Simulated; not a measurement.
`[CH3][Al]([F])[BH]O` + `COCO` → `C[O][Al]([CH3])[F]` + `OBCO`  (formal exchange of groups at the Al–B bond)

Program: an electronic-structure code. Geometries: PBE0-D4/def2-TZVP. ΔE: electronic, gas phase. CCSD(T)/CBS is the MP2 limit (def2-TZVPP, def2-QZVPP) plus CCSD(T) − MP2 in def2-TZVPP, frozen cores. This one scheme is used for every species. Functionals use def2-TZVPP. B3LYP here is the variant with VWN-RPA as its local correlation; programs differ in this. One conformer a species, not always the lowest.

(1) Is it downhill or uphill in electronic energy at CCSD(T)/CBS, and by how much? (Best estimate.)

(2) What do these levels give: B3LYP-D4, B3LYP, HF/def2-TZVPP, MP2/def2-TZVPP, CCSD/def2-TZVPP, CCSD(T)/def2-TZVPP? (Best estimate.)

Largest T1 diagnostic among the species: 0.013.

## Answers

(1) The program gave: Downhill: ΔE = -216.3 kJ/mol.

(2) The calculation gave: B3LYP-D4 -216.2, B3LYP -215.0, HF/def2-TZVPP -218.5, MP2/def2-TZVPP -224.3, CCSD/def2-TZVPP -214.6, CCSD(T)/def2-TZVPP -212.0 kJ/mol.

From PBE to PBE0 (25 % exact exchange), in def2-TZVPP and without D4, ΔE moves by −6.5 kJ/mol.

Wall-clock times of runs on species here (9 to 11 atoms): PBE0-D4/def2-TZVPP single point (4 runs), 1.8 to 2.7 s each; PBE0-D4/def2-TZVP vibrational analysis (3 runs), 74 s to 1.7 min each. They ran on 2 to 4 threads of AMD EPYC 7R13 or Arm Neoverse V2 (where recorded). Some hosts were shared, so the times are rough. The program was a development build.
